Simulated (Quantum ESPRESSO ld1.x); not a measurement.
ld1.x (Quantum ESPRESSO 7.5) input

```
 &input
    zed=84.0,
    iswitch=1,
    rel=2,
    dft='BLYP',
    config='[Kr] 4d10 4f14 5s2 5p4',
    rel_dist='average',
    verbosity='high',
    lsmall=.true.,
    prefix='ld1',
    max_out_wfc=37,
    file_charge='ld1.rho',
 /
```

Output (excerpt):

```
     Program LD1 v.7.5 starts

     --------------------------- All-electron run ----------------------------

     dirac relativistic calculation

     atomic number is 84.00
     dft =BLYP   lsd =0 sic =0 latt =0  beta=0.20 tr2=1.0E-14
     Exchange-correlation= BLYP
                           (   1   3   1   3   0   0   0)
     mesh =2131 r(mesh) = 100.40211 a.u. xmin = -8.00 dx = 0.00800
     1 Ry =  13.60569312 eV, c = 137.03599908

     n l j   nl                  e(Ry)          e(Ha)          e(eV)
     Spin orbit split results
     1 0 0.5 1S 1( 2.00)   -6874.144420003   -3437.072210002 -93527.4994617
     2 0 0.5 2S 1( 2.00)   -1263.660173381    -631.830086690 -17192.9725308
     2 1 0.5 2P 1( 2.00)   -1215.720589347    -607.860294674 -16540.7212620
     2 1 1.5 2P 1( 4.00)   -1035.030946811    -517.515473405 -14082.3134351
     3 0 0.5 3S 1( 2.00)    -328.378944237    -164.189472118  -4467.8231433
     3 1 0.5 3P 1( 2.00)    -306.744657404    -153.372328702  -4173.4736758
     3 1 1.5 3P 1( 4.00)    -266.093091845    -133.046545922  -3620.3809498
     4 0 0.5 4S 1( 2.00)     -97.955720113     -48.977860056  -1332.7554675
     4 1 0.5 4P 1( 2.00)     -88.494587559     -44.247293779  -1204.0302014
     4 1 1.5 4P 1( 4.00)     -78.324001646     -39.162000823  -1065.6523306
     3 2 1.5 3D 1( 4.00)    -230.875413496    -115.437706748  -3141.2200257
     3 2 2.5 3D 1( 6.00)    -222.282997457    -111.141498728  -3024.3142499
     4 2 1.5 4D 1( 4.00)     -62.974532955     -31.487266477   -856.8121699
     4 2 2.5 4D 1( 6.00)     -61.061490098     -30.530745049   -830.7838959
     4 3 2.5 4F 1( 6.00)     -41.042061049     -20.521030524   -558.4056878
     4 3 3.5 4F 1( 8.00)     -40.582625027     -20.291312513   -552.1547422
     5 0 0.5 5S 1( 2.00)     -38.867196226     -19.433598113   -528.8151444
     5 1 0.5 5P 1( 1.33)     -35.239487316     -17.619743658   -479.4576502
     5 1 1.5 5P 1( 2.67)     -32.667071744     -16.333535872   -444.4581534
     Averaged results
     1 0     1S 1( 2.00)   -6874.144420003   -3437.072210002 -93527.4994617
     2 0     2S 1( 2.00)   -1263.660173381    -631.830086690 -17192.9725308
     2 1     2P 1( 6.00)   -1095.260827656    -547.630413828 -14901.7827107
     3 0     3S 1( 2.00)    -328.378944237    -164.189472118  -4467.8231433
     3 1     3P 1( 6.00)    -279.643613698    -139.821806849  -3804.7451918
     4 0     4S 1( 2.00)     -97.955720113     -48.977860056  -1332.7554675
     4 1     4P 1( 6.00)     -81.714196950     -40.857098475  -1111.7782875
     3 2     3D 1(10.00)    -225.719963873    -112.859981936  -3071.0765602
     4 2     4D 1(10.00)     -61.826707240     -30.913353620   -841.1952055
     4 3     4F 1(14.00)     -40.779526179     -20.389763089   -554.8337189
     5 0     5S 1( 2.00)     -38.867196226     -19.433598113   -528.8151444
     5 1     5P 1( 4.00)     -33.524543602     -16.762271801   -456.1246523

     final scf error:  8.8E-15 reached in  23 iterations

     Etot =  -44269.720064 Ry,  -22134.860032 Ha, -602320.225832 eV

     Ekin =   52075.483559 Ry,   26037.741780 Ha,  708523.048539 eV
     Encl = -110542.348848 Ry,  -55271.174424 Ha,-1504005.275517 eV
     Eh   =   14984.075598 Ry,    7492.037799 Ha,  203868.734324 eV
     Exc  =    -786.930374 Ry,    -393.465187 Ha,  -10706.733178 eV

     normalization and overlap integrals

     s(1S/1S) =  1.000000  <r> =   0.0155  <r2> =    0.0003  r(max) =   0.0094
     LC norm =  0.89654320 + SC norm =  0.10345680 =  1.00000000
     s(2S/2S) =  1.000000  <r> =   0.0646  <r2> =    0.0050  r(max) =   0.0553
     LC norm =  0.97603626 + SC norm =  0.02396374 =  1.00000000
     s(2P/2P) =  1.000000  <r> =   0.0529  <r2> =    0.0035  r(max) =   0.0408
     LC norm =  0.97594586 + SC norm =  0.02405414 =  1.00000000
     s(2P/2P) =  1.000000  <r> =   0.0621  <r2> =    0.0047  r(max) =   0.0483
     LC norm =  0.97899728 + SC norm =  0.02100272 =  1.00000000
     s(3S/3S) =  1.000000  <r> =   0.1680  <r2> =    0.0324  r(max) =   0.1565
     LC norm =  0.99189496 + SC norm =  0.00810504 =  1.00000000
     s(3P/3P) =  1.000000  <r> =   0.1586  <r2> =    0.0294  r(max) =   0.1456
     LC norm =  0.99194851 + SC norm =  0.00805149 =  1.00000000
     s(3P/3P) =  1.000000  <r> =   0.1752  <r2> =    0.0357  r(max) =   0.1616
     LC norm =  0.99283886 + SC norm =  0.00716114 =  1.00000000
     s(4S/4S) =  1.000000  <r> =   0.3687  <r2> =    0.1535  r(max) =   0.3483
     LC norm =  0.99716037 + SC norm =  0.00283963 =  1.00000000
     s(4P/4P) =  1.000000  <r> =   0.3689  <r2> =    0.1550  r(max) =   0.3455
     LC norm =  0.99725681 + SC norm =  0.00274319 =  1.00000000
     s(4P/4P) =  1.000000  <r> =   0.4031  <r2> =    0.1845  r(max) =   0.3773
     LC norm =  0.99759629 + SC norm =  0.00240371 =  1.00000000
     s(3D/3D) =  1.000000  <r> =   0.1519  <r2> =    0.0271  r(max) =   0.1251
     LC norm =  0.99294739 + SC norm =  0.00705261 =  1.00000000
     s(3D/3D) =  1.000000  <r> =   0.1570  <r2> =    0.0288  r(max) =   0.1291
     LC norm =  0.99318188 + SC norm =  0.00681812 =  1.00000000
     s(4D/4D) =  1.000000  <r> =   0.4044  <r2> =    0.1885  r(max) =   0.3683
     LC norm =  0.99779291 + SC norm =  0.00220709 =  1.00000000
     s(4D/4D) =  1.000000  <r> =   0.4149  <r2> =    0.1982  r(max) =   0.3773
     LC norm =  0.99787819 + SC norm =  0.00212181 =  1.00000000
     s(4F/4F) =  1.000000  <r> =   0.4148  <r2> =    0.2027  r(max) =   0.3293
     LC norm =  0.99821129 + SC norm =  0.00178871 =  1.00000000
     s(4F/4F) =  1.000000  <r> =   0.4201  <r2> =    0.2077  r(max) =   0.3346
     LC norm =  0.99824508 + SC norm =  0.00175492 =  1.00000000
     s(5S/5S) =  1.000000  <r> =   0.7590  <r2> =    0.6415  r(max) =   0.7328
     LC norm =  0.99906689 + SC norm =  0.00093311 =  1.00000000
     s(5P/5P) =  1.000000  <r> =   0.7875  <r2> =    0.6926  r(max) =   0.7567
     LC norm =  0.99913159 + SC norm =  0.00086841 =  1.00000000
     s(5P/5P) =  1.000000  <r> =   0.8456  <r2> =    0.7977  r(max) =   0.8132
     LC norm =  0.99921578 + SC norm =  0.00078422 =  1.00000000

     LC charge = 65.41073624 + SC charge =  0.58926376 = 66.00000000

     ------------------------ End of All-electron run ------------------------
```

Run on one thread of a shared host, so times are rough (Intel(R) Xeon(R) Processor @ 2.60GHz): 0.43 s of CPU time, 1.6 s wall, 23 iterations on 2131 mesh points.
